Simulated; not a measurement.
Dispersion coefficients C6 (hartree bohr^6) between ground-configuration atoms and ions, from the Casimir-Polder integral (3/pi) of alpha_A(iw) alpha_B(iw). All-electron calculation, scalar-relativistic Kohn-Sham, LB94 model potential, spin-polarised, spherical densities, finite nucleus; Fermi nuclear charge, rms radius of each element as measured or else 0.836 A^(1/3) + 0.57 fm. Program: a radial shooting solver on a logarithmic mesh with Libxc functionals. Response by self-consistent Sternheimer equations with the Hartree and adiabatic LDA kernel, the relativistic mass of each level held fixed and spin-orbit coupling left out.

| C6 | Kr | Rb+ | Sr2+ | Zr4+ | Nb5+ | Mo6+ | Tc7+ | Ru8+ |
|---|---|---|---|---|---|---|---|---|
| Kr | 130.0 |  |  |  |  |  |  |  |
| Rb+ | 84.68 | 56.51 |  |  |  |  |  |  |
| Sr2+ | 59.85 | 40.64 | 29.62 |  |  |  |  |  |
| Zr4+ | 34.41 | 23.92 | 17.76 | 10.94 |  |  |  |  |
| Nb5+ | 27.30 | 19.14 | 14.31 | 8.906 | 7.280 |  |  |  |
| Mo6+ | 22.13 | 15.62 | 11.74 | 7.376 | 6.051 | 5.045 |  |  |
| Tc7+ | 18.25 | 12.96 | 9.787 | 6.195 | 5.098 | 4.262 | 3.610 |  |
| Ru8+ | 15.26 | 10.89 | 8.260 | 5.265 | 4.344 | 3.641 | 3.091 | 2.651 |

Static polarisabilities (bohr^3): Kr ([Kr]) 16.93, Rb+ ([Kr]) 9.321, Sr2+ ([Kr]) 5.947, Zr4+ ([Kr]) 3.025, Nb5+ ([Kr]) 2.306, Mo6+ ([Kr]) 1.809, Tc7+ ([Kr]) 1.452, Ru8+ ([Kr]) 1.187. The combination rule 2 Ca Cb / ((alpha_b/alpha_a) Ca + (alpha_a/alpha_b) Cb) gives 14.25 for Nb5+-Sr2+, against 14.31 from the integral.

Run times: 8 timed runs behind this took 1.5 to 6.9 s of wall time each (median 1.6 s), on one thread (processor not recorded).
